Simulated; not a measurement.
Coupled-cluster diagnostics for the cluster B₂Mo₂ (the lowest singlet isomer of a short search).

Geometry of the singlet (r2SCAN-D4/def2-TZVP):

```xyz
4

Mo    0.8775    0.0427    0.7664
Mo   -1.0725   -0.4047   -0.2125
B     0.6812   -1.0508   -0.8767
B    -0.4862    1.4129    0.3229
```

In the def2 sets Mo takes a core potential; there is no spin–orbit coupling. Correlated methods freeze 2 core orbitals; core or outer-core shells of Mo are correlated, in sets that lack core-valence functions. The structure comes from a short search, and lower isomers may exist.

Q: Estimate the CCSD(T) correlation energy, the shares of MP2 and (T), T1 and the reference's ⟨S²⟩ for: charge 0, singlet, own geometry in def2-TZVPP; and the rough time on 4 threads of Arm Neoverse V1 on a shared host.

A: 
```tsv
state	basis	correlation (eV)	MP2 share (%)	(T) share (%)	T1	⟨S²⟩ (pure)	wall time	remarks
charge 0, singlet, own geometry	def2-TZVPP	-38.214	110.7	8.9	0.049	0.00 (0.00)	25 s	restricted SCF unstable
```
Customary marks for T1 are 0.02 (closed shells), 0.045 (open shells) and about 0.05 (3d metals). T1 exceeds 0.02 in 1 of 1 rows and 0.045 in 1; the higher it lies, the less the single-reference result can be trusted.
